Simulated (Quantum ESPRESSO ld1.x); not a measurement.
Values are calculated unless marked as measured or tabulated.
Question: The mean radii <r> (bohr) of the occupied orbitals of an atom or ion are listed with their occupations. Level of theory: Dirac Kohn-Sham, LDA (Slater exchange, Perdew-Zunger correlation), spin-unpolarised, spherical densities, point nucleus (ld1.x of Quantum ESPRESSO 7.5).

| orbital | occ. | <r> |
|---|---|---|
| 1s1/2 | 2 | 0.01300 |
| 2s1/2 | 2 | 0.05374 |
| 2p1/2 | 2 | 0.04333 |
| 2p3/2 | 4 | 0.05399 |
| 3s1/2 | 2 | 0.1402 |
| 3p1/2 | 2 | 0.1314 |
| 3p3/2 | 4 | 0.1506 |
| 3d3/2 | 4 | 0.1296 |
| 3d5/2 | 6 | 0.1351 |
| 4s1/2 | 2 | 0.3038 |
| 4p1/2 | 2 | 0.3016 |
| 4p3/2 | 4 | 0.3391 |
| 4d3/2 | 4 | 0.3343 |
| 4d5/2 | 6 | 0.3454 |
| 4f5/2 | 6 | 0.3314 |
| 4f7/2 | 8 | 0.3368 |
| 5s1/2 | 2 | 0.6260 |
| 5p1/2 | 2 | 0.6487 |
| 5p3/2 | 4 | 0.7288 |
| 5d3/2 | 4 | 0.8079 |
| 5d5/2 | 6 | 0.8359 |
| 6s1/2 | 2 | 1.377 |
| 6p1/2 | 2 | 1.537 |
| 6p3/2 | 4 | 1.789 |
| 5f5/2 | 6 | 1.269 |
| 7s1/2 | 1 | 3.576 |
| 6d3/2 | 1 | 2.777 |

Name the element and its charge. Open shells, if any, fill j = l - 1/2 first.

Answer: Z = 95, americium, charge +1: Am+ in [Rn] 5f6 6d1 7s1. The 1s radius gives Z: for a bare nucleus <r> = (2 gamma + 1)/(2Z) with gamma = sqrt(1 - (Z/c)^2), 0.01285 bohr for Z = 95, and screening makes it slightly larger (0.01300 here). The occupations add up to 94, and the charge is Z minus that.

Timing: the calculation behind this needed 0.91 s (wall time) on one thread (processor not recorded).
